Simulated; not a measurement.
Gas-phase electronic energies from the program, PBE0-D4/def2-TZVP geometries. CBS: MP2 limit from def2 TZ/QZ plus the TZ coupled-cluster correction, frozen cores. DFT in def2-TZVPP. For Ga outer-core shells are correlated without core-valence functions, which leaves a few kJ/mol of doubt a bond. Scalar relativity is left out up to krypton. One conformer a species, not always the lowest.

Consider the formal exchange of groups at the Si–Ga bond: `CO[SiH](O)[GaH2]` + `CO[SiH](C)Cl` → `CO[Si@H](O)C[Si@@H](Cl)OC` + `[GaH3]`.

`CO[SiH](O)[GaH2]`:

Cartesian coordinates in Å:
```
C -1.739 -0.744 0.208
O -0.659 -0.530 1.087
Si 0.670 0.363 0.710
O 0.311 1.954 0.429
Ga 1.745 -0.300 -1.359
H -2.336 -1.573 0.592
H -2.375 0.144 0.141
H -1.398 -1.000 -0.802
H 1.497 0.236 1.941
H 0.041 2.489 1.177
H 0.941 -0.882 -2.584
H 3.302 -0.156 -1.542
```

`CO[SiH](C)Cl`:

Z-matrix (Å, degrees):
```
C
O 1 1.410
H 1 1.091 2 108.0
H 1 1.095 2 111.2 3 119.2
H 1 1.096 2 111.5 3 -119.1
Si 2 1.630 1 125.4 3 -178.9
Cl 6 2.067 2 109.4 1 58.8
C 6 1.853 2 113.1 1 -61.0
H 6 1.477 2 105.7 1 174.6
H 8 1.092 6 111.2 2 62.2
H 8 1.092 6 110.2 2 -178.2
H 8 1.093 6 110.4 2 -58.4
```

`CO[Si@H](O)C[Si@@H](Cl)OC`:

```xyz
20

C    -1.554    2.431   -0.210
O    -0.445    1.569   -0.280
Si    0.486    1.166    1.007
O     1.266    2.472    1.635
C     1.742   -0.016    0.334
Si    1.028   -1.259   -0.826
Cl    2.411   -2.749   -1.221
O    -0.266   -1.921   -0.085
C    -1.087   -2.914   -0.657
H    -1.242    3.463   -0.018
H    -2.255    2.123    0.576
H    -2.076    2.400   -1.167
H    -0.372    0.591    2.078
H     0.896    2.872    2.422
H     2.234   -0.536    1.161
H     2.512    0.559   -0.193
H     0.665   -0.714   -2.153
H    -1.469   -2.602   -1.636
H    -1.934   -3.081    0.010
H    -0.540   -3.854   -0.776
```

`[GaH3]`:

Z-matrix (Å, degrees):
```
Ga
H 1 1.568
H 1 1.568 2 120.0
H 1 1.568 2 120.0 3 -179.9
```

(1) Is it downhill or uphill in electronic energy at CCSD(T)/CBS, and by how much? (Best estimate.)

(2) What do these levels give: LDA (SPW92), r2SCAN0-D4, revPBE, CAM-B3LYP, MP2/def2-SVP, SCS-MP2/def2-QZVPP? (An estimate is asked.)

Largest T1 diagnostic among the species: 0.013.

Answers

(1) The program gave: Downhill: ΔE = -15.6 kJ/mol.

(2) The program gave: LDA (SPW92) -12.4, r2SCAN0-D4 -20.1, revPBE 3.8, CAM-B3LYP -14.1, MP2/def2-SVP -28.1, SCS-MP2/def2-QZVPP -20.0 kJ/mol.

From PBE to PBE0 (25 % exact exchange), in def2-TZVPP and without D4, ΔE moves by −7.1 kJ/mol. Leaving LDA and LC-ωPBE aside and taking each functional with its dispersion term where it has one, the values, not all of them listed here, spread over 20.0 kJ/mol, from B97M-V to PBE-D4. LDA lies −12.3 kJ/mol from PBE without D4. At CCSD(T), def2-SVP lies −7.4 kJ/mol from the extrapolated value and def2-TZVPP −3.1 kJ/mol.

Wall times of runs on species here (4 to 20 atoms): PBE0-D4/def2-TZVPP single point (4 runs), 0.75 to 9.5 s each on 2 to 4 threads, plus one NVIDIA H100 GPU for 2 of the runs; CCSD(T)/def2-SVP single point (4 runs), 0.65 to 6 s each on 2 to 4 threads, plus one NVIDIA H100 GPU for 2 of the runs; B97M-V/def2-TZVPP single point (4 runs), 2.4 to 12 s each on 2 to 4 threads, plus one NVIDIA H100 GPU for 2 of the runs; MP2/def2-QZVPP single point (3 runs), 6.5 to 9 s each on 2 to 4 threads, plus one NVIDIA H100 GPU for 2 of the runs; PBE0-D4/def2-TZVP relaxation (4 runs), 2.3 to 48 s each on 2 to 4 threads, plus one NVIDIA H100 GPU for 2 of the runs; PBE0-D4/def2-TZVP vibrational analysis (3 runs), 14 s to 1.9 min each on 2 to 4 threads, plus one NVIDIA H100 GPU for one of the runs. The processor was AMD EPYC 7R13 (where recorded). Some hosts and some GPUs were shared, so the times are rough. The program was a development build.
